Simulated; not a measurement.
Reactions of BH5SSi (`BS[SiH3]`).

Computed with an electronic-structure code on PBE0-D4/def2-TZVP structures; ΔE is electronic, products minus reactants. CBS: MP2 limit from def2 TZ/QZ plus the TZ coupled-cluster correction, frozen cores. This one scheme is used for every species. DFT in def2-TZVPP. For Br, Ge outer-core shells are correlated without core-valence functions, which leaves a few kJ/mol of doubt a bond. Scalar relativity is left out up to krypton. One conformer a species, not always the lowest.

| reaction | r2SCAN-D4 (kJ/mol) | MP2/CBS(def2) (kJ/mol) | PBE-D4 (kJ/mol) | CCSD(T)/CBS(def2) (kJ/mol) |
| --- | --- | --- | --- | --- |
| `BS[SiH3]` + `OBOCF` → `FCOBO[SiH3]` + `BS` | -35 | -34 | -24 | -37 |
| `BS[SiH3]` + `[CH3][AlH][SiH3]` → `[SiH3][CH2][AlH][SiH3]` + `BS` | 42 | 44 | 41 | 40 |
| `BS[SiH3]` + `CNCCN` → `BNCCN` + `CS[SiH3]` | -80 | -84 | -81 | -81 |
| `BS[SiH3]` + `BN[SiH2]Cl` → `BN([SiH3])[SiH2]Cl` + `BS` | 12 | 9 | 16 | 7 |
| `BS[SiH3]` + `C[CH]([GeH3])Br` → `B[CH]([GeH3])Br` + `CS[SiH3]` | 88 | 91 | 86 | 90 |
| `BS[SiH3]` + `[CH3][Ge]([OH])([OH])[GeH3]` → `[CH3][Ge]([OH])([OH])[SiH3]` + `B[S][GeH3]` | 21 | 26 | 19 | 22 |
| `BS[SiH3]` + `[AlH]1[SiH2][S]1` → `[SiH3][SiH]1[AlH][S]1` + `BS` | 31 | 43 | 23 | 36 |
| `BS[SiH3]` + `CC1(C)CO1` → `CBS[SiH3]` + `CC1CO1` | -35 | -30 | -36 | -30 |
| `BS[SiH3]` + `CS[SiH2]O` → `BO[SiH2]SC` + `[SiH3]S` | -37 | -37 | -32 | -40 |
| `BS[SiH3]` + `CSC=N` → `BN=CSC` + `[SiH3]S` | -34 | -22 | -36 | -23 |

Largest T1 diagnostic: 0.015, for `BN=CSC`.

Wall-clock times of runs on species here (5 to 15 atoms): PBE-D4/def2-TZVPP single point (26 runs), 0.66 to 16 s each on 2 to 4 threads, plus one NVIDIA H100 GPU for 2 of the runs; PBE0-D4/def2-TZVP vibrational analysis (18 runs), 8 s to 3.4 min each on 2 to 4 threads. They ran on various AMD EPYC and Arm Neoverse processors (where recorded). Some hosts and some GPUs were shared, and the program was a development build.
